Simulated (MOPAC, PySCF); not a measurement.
C8H6OS, SMILES `c1coc(c1)-c1cccs1` (O–C–C–S torsion 180°), neutral singlet in the gas phase. 

Cartesian coordinates (Å):
SMILES: c1c(-c2ccco2)scc1
```xyz
16

C      2.7695     1.1310    -0.4127
C      2.8413     0.0556     0.4223
O      1.6111    -0.4524     0.6409
C      0.7231     0.2951    -0.0563
C     -0.6654    -0.0832     0.0408
C     -1.2107    -1.1236     0.7631
C     -2.6217    -1.2040     0.6284
C     -3.1303    -0.2296    -0.1899
S     -1.8952     0.7948    -0.8041
C      1.3877     1.2912    -0.7280
H      3.6021     1.7374    -0.7620
H      3.6632    -0.4485     0.9235
H     -0.6020    -1.7981     1.3653
H     -3.2405    -1.9562     1.1194
H     -4.1684    -0.0546    -0.4686
H      0.9361     2.0451    -1.3693
```
Charge 0, multiplicity 1.

All levels are single points at this geometry (PBE0-D3(BJ)/def2-SVP); Pople sets use spherical d functions. Orbital energies aren't observables, and empty levels follow the basis.

PBE-D3(BJ)/def2-TZVP in PySCF gives gap (eV) = 3.05.

Estimate the gap (eV) from each of these levels: ωB97X-D3(BJ)/def2-TZVP in PySCF; B3LYP/3-21G in PySCF; B3LYP/6-311+G** in PySCF; B3LYP/6-31G* in PySCF; B3LYP/LANL2DZ in PySCF; M06-2X/6-31G* in PySCF; PBE/6-31G* in PySCF; HF/3-21G in PySCF; HF/6-31G* in PySCF; HF/STO-3G in PySCF; AM1 in MOPAC; PM7 in MOPAC.


```json
[
 {"level": "ωB97X-D3(BJ)/def2-TZVP in PySCF", "gap (eV)": "8.70"},
 {"level": "B3LYP/3-21G in PySCF", "gap (eV)": "4.59"},
 {"level": "B3LYP/6-311+G** in PySCF", "gap (eV)": "4.30"},
 {"level": "B3LYP/6-31G* in PySCF", "gap (eV)": "4.42"},
 {"level": "B3LYP/LANL2DZ in PySCF", "gap (eV)": "4.50"},
 {"level": "M06-2X/6-31G* in PySCF", "gap (eV)": "6.60"},
 {"level": "PBE/6-31G* in PySCF", "gap (eV)": "3.11"},
 {"level": "HF/3-21G in PySCF", "gap (eV)": "10.08"},
 {"level": "HF/6-31G* in PySCF", "gap (eV)": "9.92"},
 {"level": "HF/STO-3G in PySCF", "gap (eV)": "11.33"},
 {"level": "AM1 in MOPAC", "gap (eV)": "8.19"},
 {"level": "PM7 in MOPAC", "gap (eV)": "7.92"}
]
```
